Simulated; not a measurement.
Spin states of C2H6Si (C[Si]C). Each multiplicity (1, 3) was relaxed separately from this start (or a copy with other small noise):

```xyz
9

C      1.5277     0.1626     0.0756
Si     0.1481    -0.8628    -0.6665
C     -1.5504    -0.1964    -0.1307
H      2.4831    -0.2381    -0.2600
H      1.4876     0.1101     1.1594
H      1.4110     1.1765    -0.2862
H     -1.6022     0.8531    -0.4161
H     -1.5874    -0.2250     1.0352
H     -2.3175    -0.7800    -0.5107
```

Charge 0. Energies are electronic, without zero-point terms. Only these multiplicities were tried. The multiplicity alone is fixed; the spatial state is the one that the search reached.

### Question
Give the order of the spin states from PBE0/def2-TZVP (unrestricted).

### Answer
Singlet < triplet. The singlet lies lowest; the triplet follows 21.0 kcal/mol above it.

```json
[
 {"state": "singlet", "ΔE (kcal/mol)": "0.0", "<S²>": "0.00", "point group": "C2", "bonding": "same bonds", "Hessian": "minimum"},
 {"state": "triplet", "ΔE (kcal/mol)": "21.0", "<S²>": "2.00", "point group": "C2v", "bonding": "same bonds", "Hessian": "minimum"}
]
```

- singlet: Bond lengths (Å): C1–Si2 1.897, C1–H4 1.091, C1–H5 1.095, C1–H6 1.102, Si2–C3 1.897, C3–H7 1.095, C3–H8 1.102, C3–H9 1.091; angles (°): Si2–C1–H4 113.6, Si2–C1–H5 114.0, Si2–C1–H6 105.4, H4–C1–H5 109.8, H4–C1–H6 107.1, H5–C1–H6 106.4, C1–Si2–C3 98.0, Si2–C3–H7 114.0 (the first ones only).
- triplet: Distances (Å): C1–Si2 1.888, C1–H4 1.092, C1–H5 1.093, C1–H6 1.093, Si2–C3 1.888, C3–H7 1.093, C3–H8 1.093, C3–H9 1.092; angles (°): Si2–C1–H4 109.8, Si2–C1–H5 110.9, Si2–C1–H6 110.8, H4–C1–H5 108.1, H4–C1–H6 108.1, H5–C1–H6 109.0, C1–Si2–C3 118.7, Si2–C3–H7 110.9 (the first ones only).
